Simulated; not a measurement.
Consider the redistribution: `B[SiH2][SiH2]O` + `Cl[BH][ZnH]` → `O[SiH2][BH][ZnH]` + `B[SiH2]Cl`.

Program: an electronic-structure code. Geometries: PBE0-D4/def2-TZVP. ΔE: electronic, gas phase. CCSD(T)/CBS adds triple-zeta CCSD(T) − MP2 to the extrapolated MP2 energy (def2 sets, frozen cores). Functionals use def2-TZVPP. Scalar relativity is left out up to krypton. One conformer a species, not always the lowest.

```tsv
level	ΔE (kJ/mol)
r2SCAN-D4	21.8
ωB97X-V	12.1
B2PLYP	15.5
MP2/def2-TZVPP	14.6
SCS-MP2/def2-TZVPP	10.7
CCSD/def2-TZVPP	10.8
CCSD(T)/def2-TZVPP	15.7
HF/CBS(def2)	-5.7
```

Question: What does CCSD(T)/CBS give? (Estimate.)

Answer: Computed: +13.2 kJ/mol. The listed levels differ from it by 8.6, -1.1, 2.3, 1.4, -2.5, -2.4, 2.5, -18.9 kJ/mol.

Largest T1 diagnostic among the species: 0.015.

In def2-TZVPP, CCSD(T) changes the Hartree–Fock value by +21.2 kJ/mol (the triples alone add +5.0 kJ/mol) and MP2 by +20.1 kJ/mol. From PBE to PBE0 (25 % exact exchange), in def2-TZVPP and without D4, ΔE moves by −8.8 kJ/mol.

Wall-clock times of runs on species here (5 to 11 atoms): PBE0-D4/def2-TZVPP single point (4 runs), 1.6 to 6 s each on 2 to 4 threads; CCSD(T)/def2-TZVPP single point (2 runs), 15 s to 10 min each on 2 threads. They ran on Arm Neoverse V1 or Arm Neoverse V2. The hosts were shared, so the times are rough. The program was a development build.
